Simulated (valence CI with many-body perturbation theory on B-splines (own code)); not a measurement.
**Rf89+: calculated level list**

Calculated by valence CI with perturbative core correlation (CI+MBPT): five valence electrons over a frozen Dirac-Fock core [Ne], a basis of 9 s, 9 p, 8 d, 6 f, 3 g, 1 h functions for each j, with the one-electron correlation potential Σ1 (screened to all orders), the two-electron term Σ2, the three-electron term Σ3, Breit, model QED; selected single and double excitations, second order for the rest (own B-spline code, finite nucleus).

The last digits are not significant, and no measured levels were compared; by estimate large intervals hold to a few tenths of a per cent, small ones and those within an open d or f shell to about a per cent. Among the levels kept, up to 620 cm⁻¹ of a level comes from second order outside the variational space, and about a tenth of that is noise between levels of different J, which matters for small intervals.

Levels 1 to 45 of 53, with energies above the lowest level, (3s^2 3p1/2^2 3p3/2) J=3/2. "Leading %" is the weight of the configuration and term that name the level; weights of strongly mixed levels are sums over their largest components and can fall short. In the jj column 3d3/2^4 stands for four electrons in 3d with j = 3/2. Lifetimes count E1, E2, E3, M1 and M2 decay at the calculated energies, and are blank where another channel may lead or the interval is too uncertain; long ones can be off by a factor of two.

```tsv
No.	Configuration	Term	J	E (eV)	Leading %	Lifetime	Second component	g	Leading jj
1	3s2 3p3	2P°	3/2	0.0	50		28 % 3s2 3p3 2D°	1.310	3s^2 3p1/2^2 3p3/2 (100 %)
2	3s2 3p2 3d	2D	3/2	358.5	43	34.6 ps	32 % 3s2 3p2 3d 4F	0.768	3s^2 3p1/2^2 3d3/2 (100 %)
3	3s2 3p2 3d	2D	5/2	769.0	37	522 fs	18 % 3s2 3p2 3d 4D	1.175	3s^2 3p1/2^2 3d5/2 (100 %)
4	3s2 3p3	4S°	3/2	1948.6	55	15.7 ps	44 % 3s2 3p3 2D°	1.441	3s^2 3p1/2 3p3/2^2 (100 %)
5	3s2 3p3	2D°	5/2	1964.3	100	23.9 ps		1.169	3s^2 3p1/2 3p3/2^2 (100 %)
6	3s2 3p3	2P°	1/2	1989.2	100	25.3 ps		0.622	3s^2 3p1/2 3p3/2^2 (100 %)
7	3s 3p4	4P	5/2	2258.5	62	136 fs	30 % 3s 3p4 2D	1.415	3s 3p1/2^2 3p3/2^2 (92 %)
8	3s2 3p2 3d	4F	3/2	2288.5	24	158 fs	20 % 3s2 3p2 3d 2P	1.071	3s^2 3p1/2 3p3/2 3d3/2 (63 %)
9	3s2 3p2 3d	4F	5/2	2299.7	47	16.4 ps	41 % 3s2 3p2 3d 2F	0.957	3s^2 3p1/2 3p3/2 3d3/2 (97 %)
10	3s2 3p2 3d	4D	1/2	2301.0	35	133 fs	30 % 3s 3p4 2S	1.115	3s^2 3p1/2 3p3/2 3d3/2 (55 %)
11	3s2 3p2 3d	4D	1/2	2309.1	45	426 fs	21 % 3s 3p4 2S	1.011	3s^2 3p1/2 3p3/2 3d3/2 (68 %)
12	3s2 3p2 3d	4D	3/2	2311.4	23	118 fs	22 % 3s2 3p2 3d 2D	0.944	3s^2 3p1/2 3p3/2 3d3/2 (75 %)
13	3s2 3p2 3d	2G	7/2	2316.6	58	95.5 ps	25 % 3s2 3p2 3d 2F	0.986	3s^2 3p1/2 3p3/2 3d3/2 (100 %)
14	3s2 3p2 3d	2D	5/2	2369.7	37	12.9 fs	24 % 3s2 3p2 3d 2F	1.124	3s^2 3p1/2 3p3/2 3d3/2 (95 %)
15	3s2 3p2 3d	2P	1/2	2393.7	31	8.58 fs	25 % 3s2 3p2 3d 4P	1.665	3s^2 3p1/2 3p3/2 3d3/2 (77 %)
16	3s2 3p2 3d	2D	3/2	2401.4	22	5.69 fs	21 % 3s 3p4 2P	1.183	3s^2 3p1/2 3p3/2 3d3/2 (62 %)
17	3s 3p3 3d	4D°	5/2	2612.0	28	3.06 ps	15 % 3s 3p3 3d 6D°	1.213	3s 3p1/2^2 3p3/2 3d3/2 (97 %)
18	3s 3p3 3d	4D°	3/2	2614.4	29	631 fs	18 % 3s 3p3 3d 6D°	1.179	3s 3p1/2^2 3p3/2 3d3/2 (96 %)
19	3s 3p3 3d	4P°	1/2	2619.8	47	2.97 ps	23 % 3s 3p3 3d 6D°	2.217	3s 3p1/2^2 3p3/2 3d3/2 (99 %)
20	3s 3p3 3d	2F°	7/2	2629.8	28	3.99 ps	21 % 3s 3p3 3d 4F°	1.186	3s 3p1/2^2 3p3/2 3d3/2 (99 %)
21	3s 3p3 3d	2D°	3/2	2652.0	19	113 fs	11 % 3s 3p3 3d 4D°	1.012	3s 3p1/2^2 3p3/2 3d3/2 (79 %)
22	3s2 3p 3d2	4G°	5/2	2654.0	32	214 fs	24 % 3s2 3p 3d2 2F°	0.790	3s^2 3p1/2 3d3/2^2 (63 %)
23	3s 3p3 3d	4D°	1/2	2672.5	36	44.5 fs	25 % 3s 3p3 3d 2P°	0.534	3s 3p1/2^2 3p3/2 3d3/2 (77 %)
24	3s2 3p2 3d	4D	7/2	2688.9	48	23.3 ps	36 % 3s2 3p2 3d 4F	1.288	3s^2 3p1/2 3p3/2 3d5/2 (100 %)
25	3s 3p3 3d	2F°	5/2	2696.9	19	11.3 fs	17 % 3s2 3p 3d2 4G°	0.864	3s 3p1/2^2 3p3/2 3d3/2 (65 %)
26	3s2 3p2 3d	2G	9/2	2706.7	66	262 ps	34 % 3s2 3p2 3d 4F	1.158	3s^2 3p1/2 3p3/2 3d5/2 (100 %)
27	3s2 3p2 3d	2P	3/2	2710.7	48	618 fs	22 % 3s2 3p2 3d 4P	1.299	3s^2 3p1/2 3p3/2 3d5/2 (99 %)
28	3s2 3p2 3d	2F	5/2	2716.0	41	724 fs	24 % 3s2 3p2 3d 2D	1.084	3s^2 3p1/2 3p3/2 3d5/2 (100 %)
29	3s2 3p2 3d	4P	5/2	2738.8	41	257 fs	39 % 3s2 3p2 3d 2D	1.283	3s^2 3p1/2 3p3/2 3d5/2 (99 %)
30	3s2 3p2 3d	2F	7/2	2745.4	69	306 fs	17 % 3s2 3p2 3d 4F	1.122	3s^2 3p1/2 3p3/2 3d5/2 (100 %)
31	3s2 3p 3d2	2P°	1/2	2757.4	39	8.91 fs	28 % 3s2 3p 3d2 4D°	0.622	3s^2 3p1/2 3d3/2^2 (77 %)
32	3s2 3p2 3d	2D	3/2	2759.6	59	430 fs	24 % 3s2 3p2 3d 2P	0.924	3s^2 3p1/2 3p3/2 3d5/2 (100 %)
33	3s2 3p2 3d	2P	1/2	2763.1	54	338 fs	39 % 3s2 3p2 3d 2S	1.214	3s^2 3p1/2 3p3/2 3d5/2 (99 %)
34	3s2 3p 3d2	2D°	3/2	2767.1	33	5.80 fs	24 % 3s2 3p 3d2 4F°	0.805	3s^2 3p1/2 3d3/2^2 (76 %)
35	3s 3p2 3d2	4F	3/2	2982.2	44	5.21 ps	22 % 3s 3p2 3d2 6G	0.499	3s 3p1/2^2 3d3/2^2 (100 %)
36	3s 3p3 3d	4F°	9/2	2998.0	51	9.69 ps	24 % 3s 3p3 3d 6D°	1.310	3s 3p1/2^2 3p3/2 3d5/2 (99 %)
37	3s 3p2 3d2	4F	5/2	2998.5	22	3.83 ps	11 % 3s 3p2 3d2 2F	1.019	3s 3p1/2^2 3d3/2^2 (99 %)
38	3s 3p3 3d	2D°	5/2	3026.5	29	149 fs	21 % 3s 3p3 3d 4D°	1.338	3s 3p1/2^2 3p3/2 3d5/2 (97 %)
39	3s 3p2 3d2	4P	1/2	3033.1	42	4.45 ps	17 % 3s 3p2 3d2 2P	2.068	3s 3p1/2^2 3d3/2^2 (99 %)
40	3s 3p3 3d	4D°	7/2	3036.9	33	329 fs	18 % 3s 3p3 3d 2F°	1.256	3s 3p1/2^2 3p3/2 3d5/2 (94 %)
41	3s 3p3 3d	2D°	3/2	3044.2	35	183 fs	16 % 3s 3p3 3d 4D°	1.098	3s 3p1/2^2 3p3/2 3d5/2 (93 %)
42	3s 3p3 3d	2F°	7/2	3055.6	24	52.7 fs	16 % 3s 3p3 3d 4D°	1.145	3s 3p1/2^2 3p3/2 3d5/2 (75 %)
43	3s2 3p 3d2	4F°	5/2	3069.3	25	311 fs	16 % 3s2 3p 3d2 4D°	1.079	3s^2 3p1/2 3d3/2 3d5/2 (73 %)
44	3s2 3p 3d2	4G°	7/2	3071.4	44	230 fs	14 % 3s2 3p 3d2 2G°	1.021	3s^2 3p1/2 3d3/2 3d5/2 (90 %)
45	3s 3p3 3d	2P°	1/2	3077.8	33	418 fs	24 % 3s 3p3 3d 4D°	0.903	3s 3p1/2^2 3p3/2 3d5/2 (83 %)
```

The ionisation energy to 3s2 3p2 3P_0 of the next ion comes out as 13577 eV (NIST: 13600 ± 300 eV (theoretical)). All 53 levels together are meant to be complete up to 3204.1 eV.

The run behind this needed 2.8 min on one thread of AMD EPYC 9R14 (Zen 4). The host was shared with other jobs.
